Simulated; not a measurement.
Question: The mean radii <r> (bohr) of the occupied orbitals of an atom or ion are listed with their occupations. Method: Dirac Kohn-Sham, PBEsol, spin-unpolarised, spherical densities, point nucleus; computed with a radial shooting solver on a logarithmic mesh with Libxc functionals.

orbital  occ.      <r>
1s1/2       2  0.01138
2s1/2       2  0.04690
2p1/2       2  0.03731
2p3/2       4  0.04919
3s1/2       2   0.1231
3p1/2       2   0.1149
3p3/2       4   0.1361
3d3/2       4   0.1165
3d5/2       6   0.1225
4s1/2       2   0.2651
4p1/2       2   0.2620
4p3/2       4   0.3019
4d3/2       4   0.2948
4d5/2       6   0.3060
4f5/2       6   0.2873
4f7/2       8   0.2926
5s1/2       2   0.5349
5p1/2       2   0.5496
5p3/2       4   0.6330
5d3/2       4   0.6867
5d5/2       6   0.7147
6s1/2       2    1.175
6p1/2       2    1.305
6p3/2       4    1.599
5f5/2       6   0.9801
5f7/2       8    1.017
7p1/2       1    4.756
6d3/2       2    3.064

Name the element and its charge. Open shells, if any, fill j = l - 1/2 first.

Answer: Z = 103, lawrencium, charge 0: Lr in [Rn] 5f14 6d2 7p1. The 1s radius gives Z: for a bare nucleus <r> = (2 gamma + 1)/(2Z) with gamma = sqrt(1 - (Z/c)^2), 0.01126 bohr for Z = 103, and screening makes it slightly larger (0.01138 here). The occupations add up to 103, and the charge is Z minus that.

Timing: the calculation behind this took 0.3 s of wall time on one thread (processor not recorded).
